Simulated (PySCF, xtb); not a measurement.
B(H)(F)2(OH2) (BF2H3O), SMILES B(F)F.O (of its parts, which are bonded in the computed structure), neutral, multiplicity 1.

GFN2-xTB run with xtb at its own geometry gives an orbital gap of 9.43 eV and a dipole moment of 4.59 D.

Geometry: PBE-D3(BJ)/def2-SVP.

Task: What does PBE/def2-TZVPD in PySCF give? (Estimate from the structure and the level; the computed values follow.)

Result: gap 6.32 eV (levels -7.75 and -1.43 eV), dipole 3.45 D.
